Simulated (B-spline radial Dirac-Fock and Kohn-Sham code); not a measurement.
Compton profile of Ra¹²⁺

System: Ra¹²⁺, [Xe] 4f14 5d8.

The run's input, task.json:

```json
{"items": [{
  "Z": 88,
  "q": 12,
  "cfg": [[1, 0, 2], [2, 0, 2], [2, 1, 6], [3, 0, 2], [3, 1, 6], [3, 2, 10], [4, 0, 2], [4, 1, 6], [4, 2, 10], [4, 3, 14], [5, 0, 2], [5, 1, 6], [5, 2, 8]],
  "A": 226,
  "rrms": 5.7211,
  "do": ["scatter"],
  "s": [0.0, 0.04, 0.05, 0.06, 0.07, 0.09, 0.11, 0.14, 0.17, 0.21, 0.27, 0.33, 0.41, 0.51, 0.63, 0.78, 0.97, 1.2, 1.49, 1.85, 2.3, 2.85, 3.53],
  "pz": [0, 0.1, 0.2, 0.3, 0.4, 0.5, 0.6, 0.8, 1.0, 1.2, 1.4, 1.6, 1.8, 2.0, 2.5, 3.0, 4.0, 5.0, 7.0, 10.0, 15.0, 20.0, 30.0, 40.0, 60.0, 100.0],
  "hv_scatter": [1000, 5000, 10000, 20000, 30000, 50000, 200000, 500000]
}]}
```

Command: `python xray_run.py task.json out`

Model: the impulse approximation on relativistic Hartree-Fock (Dirac-Fock) wave functions, averaged over the configuration. Program: an atomic code on a B-spline grid. pz is in atomic units of momentum; subshell profiles are per electron, for a selection of subshells; open shells are spread over both j values by their weights.

| pz | J total | J 2p1/2 | J 5s1/2 | J 5p3/2 | J 5d5/2 |
| --- | --- | --- | --- | --- | --- |
| 0 | 5.721 | 0.0137 | 0.259 | 0.184 | 0.155 |
| 0.3 | 5.702 | 0.0137 | 0.251 | 0.184 | 0.155 |
| 0.4 | 5.686 | 0.0137 | 0.245 | 0.184 | 0.155 |
| 0.5 | 5.667 | 0.0137 | 0.237 | 0.183 | 0.155 |
| 0.6 | 5.642 | 0.0137 | 0.228 | 0.183 | 0.155 |
| 0.8 | 5.577 | 0.0137 | 0.206 | 0.180 | 0.154 |
| 1 | 5.489 | 0.0137 | 0.181 | 0.176 | 0.154 |
| 1.2 | 5.376 | 0.0137 | 0.155 | 0.168 | 0.152 |
| 1.4 | 5.237 | 0.0137 | 0.130 | 0.159 | 0.149 |
| 1.6 | 5.071 | 0.0137 | 0.106 | 0.146 | 0.145 |
| 1.8 | 4.881 | 0.0137 | 0.0850 | 0.131 | 0.138 |
| 2 | 4.671 | 0.0137 | 0.0675 | 0.115 | 0.130 |
| 2.5 | 4.108 | 0.0137 | 0.0394 | 0.0756 | 0.102 |
| 3 | 3.575 | 0.0137 | 0.0287 | 0.0440 | 0.0702 |
| 4 | 2.819 | 0.0137 | 0.0266 | 0.0162 | 0.0247 |
| 5 | 2.386 | 0.0137 | 0.0213 | 0.0133 | 0.00878 |
| 7 | 1.733 | 0.0137 | 0.00614 | 0.00882 | 0.00629 |
| 10 | 1.015 | 0.0135 | 0.00316 | 0.00172 | 0.00278 |
| 15 | 0.5007 | 0.0127 | 0.00101 | 0.00112 | 0.000450 |
| 20 | 0.2850 | 0.0114 | 0.000303 | 0.000373 | 0.000401 |
| 30 | 0.1134 | 0.00773 | 0.000185 | 8.59e-05 | 0.000145 |
| 40 | 0.05401 | 0.00456 | 4.05e-05 | 6.98e-05 | 3.47e-05 |
| 60 | 0.01760 | 0.00139 | 9.12e-06 | 1.83e-05 | 2.39e-06 |
| 100 | 0.004028 | 0.000170 | 4.86e-06 | 1.20e-06 | < 1e-6 |

J(0) = 5.721. The 5d5/2 subshell gives the largest part, 13 %.

Mean momentum ⟨p⟩ by subshell (a.u.): 1s1/2 102, 2s1/2 36.5, 2p1/2 47.5, 2p3/2 39.2, 3s1/2 18.2, 3p1/2 21.7, 3p3/2 19.2, 3d3/2 23.1, 3d5/2 22.3, 4s1/2 9.65, 4p1/2 10.9, 4p3/2 9.83, 4d3/2 11.0, 4d5/2 10.7, 4f5/2 11.6, 4f7/2 11.4, 5s1/2 4.70, 5p1/2 5.07, 5p3/2 4.65, 5d3/2 4.79, 5d5/2 4.66.

Values without a named source are computed, but for edge energies of neutral atoms, which are taken from tables.
